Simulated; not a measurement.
`[InH2][B]1CN1` + HBr → `BrB1CN1` + `[InH3]` at 700 K and 1 bar (cleavage of the B–In bond).

Isolated molecules relaxed with PBE0-D4/def2-TZVP; ΔE leaves out vibrations. CCSD(T)/CBS is the MP2 limit (def2-TZVPP, def2-QZVPP) plus CCSD(T) − MP2 in def2-TZVPP, frozen cores. def2 core potentials past Kr. For Br, In outer-core shells are correlated without core-valence functions, which leaves a few kJ/mol of doubt a bond. Scalar relativity is left out up to krypton.

| species | CCSD(T)/CBS energy (Eh) | H − E (kJ/mol) | S (J/(mol·K)) |
| --- | --- | --- | --- |
| `[InH2][B]1CN1` | -310.30997 | 220.4 | 444.1 |
| HBr | -2573.91920 | 36.5 | 223.7 |
| `BrB1CN1` | -2692.68185 | 174.0 | 380.2 |
| `[InH3]` | -191.56739 | 77.3 | 275.7 |

H − E and S are ideal-gas, rigid-rotor, harmonic terms from PBE0-D4/def2-TZVP. 1 Eh = 2625.50 kJ/mol, R = 8.31446 J/(mol·K).

Q: By hand: ΔE, ΔH, ΔS and ΔG.

A: ΔE = (-2692.68185) + (-191.56739) − (-310.30997) − (-2573.91920) = -0.02007 Eh = -52.7 kJ/mol. Δ(H − E) = 174.0 + 77.3 − 220.4 − 36.5 = -5.6, so ΔH = -58.3 kJ/mol. ΔS = 380.2 + 275.7 − 444.1 − 223.7 = -11.9 J/(mol·K). ΔG = -58.3 − 700 × (-11.9)/1000 = -50.0 kJ/mol.

Q: By hand: the equilibrium constant, and the temperature at which ΔG would vanish if ΔH and ΔS stayed fixed.

A: log₁₀ K = −ΔG/(RT ln 10) = 3.7. ΔG = 0 at ΔH/ΔS = 4899 K, far beyond where these terms or the molecules hold.

The number of gas molecules stays the same, so ΔS is small and ΔH decides. A doubt of 5 kJ/mol in ΔE shifts log₁₀ K by 0.4 here. These are equilibria of isolated gas molecules and say nothing of rates. Largest T1 diagnostic: 0.015 (customary marks: 0.02 for closed shells, 0.045 for open ones).

Wall times of runs on species here (2 to 9 atoms): PBE0-D4/def2-TZVPP single point (4 runs), 0.5 to 3.1 s each; PBE0-D4/def2-TZVP relaxation (4 runs), 2.5 to 55 s each; MP2/def2-QZVPP single point (2 runs), 16 to 19 s each; CCSD(T)/def2-QZVPP single point (2 runs), 6.5 to 33 s each; CCSD(T)/def2-TZVPP single point (4 runs), 0.89 s to 2.1 min each; PBE0-D4/def2-TZVP vibrational analysis (4 runs), 3.5 s to 2.4 min each. They ran on 2 threads of AMD EPYC 7R13 or Arm Neoverse V2 (where recorded). Some hosts were shared, and the program was a development build.
